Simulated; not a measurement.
Dispersion coefficients C6 (hartree bohr^6) between ground-configuration atoms and ions, from the Casimir-Polder integral (3/pi) of alpha_A(iw) alpha_B(iw). Method: scalar-relativistic Kohn-Sham, LDA (Slater exchange, Perdew-Wang correlation), spin-unpolarised, spherical densities, finite nucleus; Fermi nuclear charge, rms radius of each element as measured or else 0.836 A^(1/3) + 0.57 fm; computed with a radial shooting solver on a logarithmic mesh with Libxc functionals. Response by self-consistent Sternheimer equations with the Hartree and adiabatic LDA kernel, the relativistic mass of each level held fixed and spin-orbit coupling left out. For heavy and open-shell atoms this level of theory can miss by tens of per cent.

C6,Dy+,Er2+,No+,Rb3+,F,He
Dy+,508.1,,,,,
Er2+,118.2,41.25,,,,
No+,405.8,106.8,336.8,,,
Rb3+,80.08,28.77,73.34,20.29,,
F,63.12,21.50,56.87,15.14,11.38,
He,25.34,8.654,22.87,6.122,4.603,1.865

Static polarisabilities (bohr^3): Dy+ ([Xe] 4f10 6s1) 62.52, Er2+ ([Xe] 4f12) 8.325, No+ ([Rn] 5f14 7s1) 41.05, Rb3+ ([Ar] 3d10 4s2 4p4) 4.961, F ([He] 2s2 2p5) 4.208, He ([He]) 1.658. The combination rule 2 Ca Cb / ((alpha_b/alpha_a) Ca + (alpha_a/alpha_b) Cb) gives 52.67 for F-No+, against 56.87 from the integral.

Timing: 6 timed runs behind this took 0.08 to 1.7 s of wall time each (median 0.83 s), on one thread (processor not recorded).
